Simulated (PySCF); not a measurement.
SiHCl, SMILES [SiH]Cl (connectivity only; charge and spin as stated), neutral, multiplicity 1. Heavy atoms are numbered as in [SiH:1][Cl:3]. Hydrogens are named by the atom that carries them.

The structure is a stationary point at r2SCAN-D4/def2-TZVP. The isomer is the one that the SMILES or the coordinates give; other isomers of the formula were not compared.

Computed with M06-2X/def2-TZVPD run with PySCF.

Mulliken values depend strongly on the basis, most of all with diffuse functions as here. ESP charges are fitted to the potential on shells at 1.4 to 2.0 van der Waals radii. Atomic charges (e), one atom of each kind:

```json
[
 {"atom": "Si1 (SiH)", "meta-Löwdin": "0.38", "IAO": "0.44", "ESP fit": "0.13", "Mulliken": "0.26"},
 {"atom": "H on Si1", "meta-Löwdin": "-0.11", "IAO": "-0.14", "ESP fit": "-0.01", "Mulliken": "-0.03"},
 {"atom": "Cl3", "meta-Löwdin": "-0.27", "IAO": "-0.30", "ESP fit": "-0.12", "Mulliken": "-0.24"}
]
```
